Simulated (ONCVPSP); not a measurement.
## Building the ONCV potential for Gd (Z = 64) (PBE, fully relativistic).

* Element: Gd
* Generator: ONCVPSP 4.0.1
* Type: optimised norm-conserving Vanderbilt (ONCV)
* Functional: PBE
* Relativity: fully relativistic
* Frozen core: [Kr] 4d10
* Valence charge: 18
* Reference configuration: 4f7 5s2 5p6 5d1.5 6s1.5
* Partial waves: 5s+6s: rc 1.80 bohr, ncon 5, nbas 8, qcut 8.1 1/bohr, 2 projectors; 5p: rc 2.50 bohr, ncon 3, nbas 7, qcut 5.1 1/bohr, 1 projector; 5d: rc 3.55 bohr, ncon 3, nbas 7, qcut 5.3 1/bohr, 2 projectors, debl 1.9 Ha; 4f: rc 1.45 bohr, ncon 5, nbas 10, qcut 13.4 1/bohr, 2 projectors, debl 0.9 Ha
* Local potential: polynomial inside 1.00 bohr (lpopt 2, dvloc0 1 Ha)
* Core correction: none

Open shells are filled in proportion to 2j + 1.

All-electron outer shells of the reference configuration (PBE, scalar-relativistic, ld1.x):

```
shell  level (eV)  outermost node (bohr)  outermost maximum (bohr)
   4d     -146.95                   0.27                      0.56
   5s      -48.96                   0.65                      1.20
   5p      -26.54                   0.70                      1.35
   4f       -7.93                      –                      0.56
   6s       -3.88                   1.61                      3.42
   5d       -2.10                   0.79                      2.00
```

(1) Does this generation succeed?

Results:

(1) No. ONCVPSP 4.0.1 stopped with "ERROR pspot: first pseudo wave function has node, program will stop": the optimised pseudo-wave of the first projector has a node, so the radial equation cannot be inverted for a potential. It happened in the s channel.

The ONCVPSP run behind this lasted 0.33 s of wall time on one thread (processor not recorded).
